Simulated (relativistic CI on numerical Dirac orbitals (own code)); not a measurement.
Fr LXXVII: computed level list

These numbers are calculated, not measured: Dirac-Coulomb-Breit CI, KLI orbitals optimised for each configuration, model QED (radiative potential, 1s self-energy scaled to tabulated hydrogen-like ionisation energies), unscaled Slater integrals (own radial code, finite nucleus).

Configurations in the expansion (outside the closed core [Ne]): 3s, 3p, 3d, 4s, 4p, 4d, 4f, 5s, 5p, 5d, 5f, 5g, 6s, 6p, 6d, 7s, 7p. Levels of other configurations are missing.

The lowest level is 3s ²S1/2, with 100 % of that term; Hund's rules for 3s give ²S with J = 1/2, in agreement.

```csv
No.,Configuration,Term,J,E (10³ cm⁻¹),%,Landé g,Lifetime (s),jj configuration (%)
1,3s,²S,1/2,0.0,100,1.974,,3s (100)
2,3p,²P°,1/2,1678.8,100,0.638,1.60e-11,3p1/2 (100)
3,3p,²P°,3/2,8260.1,100,1.313,1.20e-13,3p3/2 (100)
4,3d,²D,3/2,10099.5,100,0.779,1.59e-13,3d3/2 (100)
5,3d,²D,5/2,11537.9,100,1.181,2.15e-12,3d5/2 (100)
6,4s,²S,1/2,39133.9,100,1.987,6.54e-15,4s (100)
7,4p,²P°,1/2,39822.8,100,0.651,5.48e-15,4p1/2 (100)
8,4p,²P°,3/2,42518.8,100,1.323,1.12e-14,4p3/2 (100)
9,4d,²D,3/2,43215.7,100,0.788,4.40e-15,4d3/2 (100)
10,4d,²D,5/2,43837.0,100,1.190,4.07e-15,4d5/2 (100)
11,4f,²F°,5/2,44189.7,100,0.846,1.92e-15,4f5/2 (100)
12,4f,²F°,7/2,44464.5,100,1.133,2.00e-15,4f7/2 (100)
13,5s,²S,1/2,56475.0,100,1.993,8.31e-15,5s (100)
14,5p,²P°,1/2,56818.9,100,0.656,6.95e-15,5p1/2 (100)
15,5p,²P°,3/2,58172.7,100,1.327,1.30e-14,5p3/2 (100)
16,5d,²D,3/2,58513.3,100,0.792,5.83e-15,5d3/2 (100)
17,5d,²D,5/2,58833.4,100,1.194,5.59e-15,5d5/2 (100)
18,5f,²F°,5/2,59008.9,100,0.850,3.64e-15,5f5/2 (100)
19,5f,²F°,7/2,59150.3,100,1.137,3.80e-15,5f7/2 (100)
20,5g,²G,7/2,59174.2,100,0.882,6.45e-15,5g7/2 (100)
21,5g,²G,9/2,59257.7,100,1.105,6.57e-15,5g9/2 (100)
22,6s,²S,1/2,65629.5,100,1.996,1.18e-14,6s (100)
23,6p,²P°,1/2,65824.7,100,0.659,9.89e-15,6p1/2 (100)
24,6p,²P°,3/2,66597.2,100,1.329,1.75e-14,6p3/2 (100)
25,6d,²D,3/2,66789.4,100,0.795,8.47e-15,6d3/2 (100)
26,6d,²D,5/2,66974.8,100,1.196,8.29e-15,6d5/2 (100)
27,7s,²S,1/2,71038.4,100,1.998,1.67e-14,7s (100)
28,7p,²P°,1/2,71159.6,100,0.661,1.44e-14,7p1/2 (100)
29,7p,²P°,3/2,71640.9,100,1.330,2.42e-14,7p3/2 (100)
```

Energies count from the lowest computed level; ° marks odd parity; lifetimes are radiative, by E1, M1, E2, M2 decay to levels of this space only. Filled j subshells are mostly left out of the jj labels.

The mean weight of the leading LS term, summed over parents, in these 29 levels is 100 %, and that of the leading jj configuration (from the same eigenvectors) 100 %.

At this charge energies of transitions that change n are usually good to better than 1 %, and those within a shell (Δn = 0) to a few per cent.

Cost: the calculation behind this took 0.59 s on one thread (processor not recorded).
